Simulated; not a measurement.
Spin states of [Mo(O)2(OH)]+ ([O]=[Mo+](=[O])[OH]). Each multiplicity (1, 3) was relaxed separately from this start (or a copy with other small noise):

```xyz
5

Mo     0.4383    -0.0718     0.5282
O      1.6878    -0.7748    -0.3066
O     -0.3583    -1.1664     1.4543
O     -0.5763     0.8169    -0.5211
H     -1.1916     1.1961    -1.1547
```

Charge 1. Energies are electronic, without zero-point terms. Only these multiplicities were tried. The multiplicity alone is fixed; the spatial state is the one that the search reached.

Problem. Which multiplicity is lowest with PBE0/def2-TZVP with def2 ECPs (unrestricted), and by how much?

Solution. Singlet < triplet. The singlet lies lowest; the triplet follows 45.0 kcal/mol above it.

| state | ΔE (kcal/mol) | <S²> | point group | bonding | Hessian |
|---|---|---|---|---|---|
| singlet | 0.0 | 0.00 | C1 | same bonds, pyramidal, angles summing to 324° | minimum |
| triplet | 45.0 | 2.01 | C1 | same bonds, pyramidal, angles summing to 340° | minimum |

- singlet: distances Mo1–O2 1.645 Å, Mo1–O3 1.646 Å, Mo1–O4 1.806 Å; angles at Mo1 105, 109, 110°.
- triplet: distances Mo1–O2 1.834 Å, Mo1–O3 1.637 Å, Mo1–O4 1.794 Å; angles at Mo1 108, 116, 116°.

Spin–orbit coupling is left out, which matters for heavy atoms.
